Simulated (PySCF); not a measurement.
[Mn(NCH)3]3+: Mn(III) (d4), charge +3. The structure is a model geometry with rigid ligands and bond lengths from ionic radii, not a minimum; coordination trigonal planar, point group D3h, metal–donor distances 1.89 Å.

Method (PySCF 2.14, density fitting): CASSCF(4,5) with orbitals averaged over all microstates of the shell, strongly contracted NEVPT2 on the averaged canonical orbitals; basis x2c-TZVPall on the metal, x2c-SVPall elsewhere; spin-free X2C; gas phase; spin-orbit coupling by state interaction with the mean-field operator over all roots.

CASSCF energies above the lowest CASSCF root:

```json
{"state": "5E'", "CASSCF / cm⁻¹": "0"}
{"state": "5A1'", "CASSCF / cm⁻¹": "10116"}
{"state": "5E''", "CASSCF / cm⁻¹": "11242"}
{"state": "3E''", "CASSCF / cm⁻¹": "20847"}
{"state": "3A2''", "CASSCF / cm⁻¹": "21915"}
{"state": "3A1''", "CASSCF / cm⁻¹": "22226"}
{"state": "3E'", "CASSCF / cm⁻¹": "22442"}
{"state": "3A2'", "CASSCF / cm⁻¹": "22591"}
{"state": "3E'", "CASSCF / cm⁻¹": "23536"}
{"state": "3E'", "CASSCF / cm⁻¹": "26973"}
{"state": "3A2'", "CASSCF / cm⁻¹": "27054"}
{"state": "3E''", "CASSCF / cm⁻¹": "27612"}
{"state": "3A2''", "CASSCF / cm⁻¹": "27913"}
{"state": "1A1'", "CASSCF / cm⁻¹": "28092"}
{"state": "3A1''", "CASSCF / cm⁻¹": "28250"}
{"state": "3E''", "CASSCF / cm⁻¹": "28647"}
{"state": "3A1'", "CASSCF / cm⁻¹": "29175"}
{"state": "1E''", "CASSCF / cm⁻¹": "29644"}
{"state": "3E'", "CASSCF / cm⁻¹": "31975"}
{"state": "1A1''", "CASSCF / cm⁻¹": "32230"}
{"state": "1A2''", "CASSCF / cm⁻¹": "32254"}
{"state": "1A1'", "CASSCF / cm⁻¹": "34728"}
```

Problem. How does dynamic correlation (SC-NEVPT2) move these states?

Solution. 
| state | NEVPT2 / cm⁻¹ | shift / cm⁻¹ |
| --- | --- | --- |
| 5E' | 0 | 0 |
| 5A1' | 11835 | +1718 |
| 5E'' | 12807 | +1566 |
| 3E'' | 18640 | -2207 |
| 3A2'' | 20964 | -951 |
| 3A1'' | 21207 | -1019 |
| 3E' | 21379 | -1063 |
| 3A2' | 21193 | -1398 |
| 3E' | 22387 | -1149 |
| 3E' | 24488 | -2485 |
| 3A2' | 24594 | -2460 |
| 3E'' | 24398 | -3214 |
| 3A2'' | 25911 | -2002 |
| 1A1' | 25183 | -2910 |
| 3A1'' | 26094 | -2156 |
| 3E'' | 26919 | -1728 |
| 3A1' | 26428 | -2747 |
| 1E'' | 27459 | -2186 |
| 3E' | 30262 | -1713 |
| 1A1'' | 29518 | -2712 |
| 1A2'' | 29663 | -2591 |
| 1A1' | 30195 | -4533 |

The geometry is a model, and the complex may not exist in this form. The ground state is orbitally degenerate in this regular structure, which would distort (Jahn–Teller). NEVPT2 lifts 5A1' from 10116 to 11835 cm⁻¹; on the d shell alone such lifts tend to overshoot. NEVPT2 on the d shell alone tends to put d–d bands too high for such charged or covalently bound ions. Gaps between spin states lean to high spin in this active space.

Run time: the PySCF run behind this (10 atoms in its input) took 11 s (wall time) on one thread of Intel Xeon 6975P-C, with a peak memory of 0.34 GiB. The host was shared, so the time is rough.
